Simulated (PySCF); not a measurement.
Compound: C₅H₈O₂S.
Geometry (GFN2-xTB, Å), atoms numbered from 1 in this order:
```xyz
16
C5H8O2S angstrom
C      2.2684   -0.2410   -0.3429
C      0.7999   -0.2317   -0.1851
C     -0.1231   -1.1576   -0.3446
C     -1.5658   -0.7867   -0.1242
C     -1.6390    0.5527    0.5890
S      0.0012    1.3136    0.2897
O     -0.0482    2.2065   -0.8366
O      0.5507    1.8323    1.5133
H      2.5479    0.4624   -1.1272
H      2.7287    0.1014    0.5837
H      2.6395   -1.2323   -0.5947
H      0.0898   -2.1712   -0.6509
H     -2.0576   -0.7313   -1.0998
H     -2.0666   -1.5716    0.4473
H     -1.7258    0.4494    1.6658
H     -2.4075    1.2140    0.2060
```

NICS = −σ at a ghost point: NICS(0) at the centroid of the ring atoms, NICS(1) 1 Å to either side along the normal of their mean plane, zz for the tensor component along that normal. Level: GIAO PBE0/pcSseg-1 (PySCF, non-relativistic, gas phase) on the GFN2-xTB geometry, one conformer.

Ring bond lengths (Å), with Mayer bond orders in brackets: C2–C3 1.317 (1.78), C3–C4 1.506 (1.05), C4–C5 1.519 (1.02), C5–S6 1.833 (0.87), S6–C2 1.803 (0.84).

What do the NICS probes read (ppm)?

| ring | type | NICS(0) | NICS(1), two faces | NICS(1)zz, two faces | rms pucker (Å) | centre to ring atoms, mean (Å) |
| --- | --- | --- | --- | --- | --- | --- |
| C2–C3–C4–C5–S6 | 5-membered ring with S; formal bonds 1 double, 4 single | -3.6 | -3.6 / -2.9 | -3.4 / -2.5 | 0.10 | 1.35 |

What can be read from them?

- C2–C3–C4–C5–S6: mean NICS(1)zz -3.0 ppm, near zero. C4, C5, S6 have four or more neighbours, and the NICS criterion for π rings isn't applied.

What are the shieldings of the ring atoms and their hydrogens in the same run (means over atoms taken as equivalent)?

```csv
atoms,environment,σ isotropic (ppm),"principal values of the symmetric part, first atom (ppm)"
C2,fully substituted alkene carbon,33.1,"-68.3, 44.1, 123.7"
C3,alkene CH carbon,54.3,"-49.4, 66.0, 146.3"
C4,allylic carbon,159.7,"149.6, 156.4, 173.0"
C5,sp3 carbon bound to sulfur,132.1,"102.1, 118.4, 175.9"
S6,sulfonyl sulfur,152.3,"59.4, 167.3, 230.0"
H12,vinylic hydrogen,25.71,"23.6, 25.7, 27.8"
H13 (×2),methylene hydrogen,29.01,"24.8, 26.5, 35.4"
H15 (×2),methylene hydrogen,28.79,"24.8, 28.1, 33.8"
```

Time and hardware: the PBE0/pcSseg-1 NMR shielding run behind this (16 atoms in its input) took 26 s of wall time on one thread of Arm Neoverse V1, with a peak memory of 0.83 GiB. The machine was shared, so the time is rough.
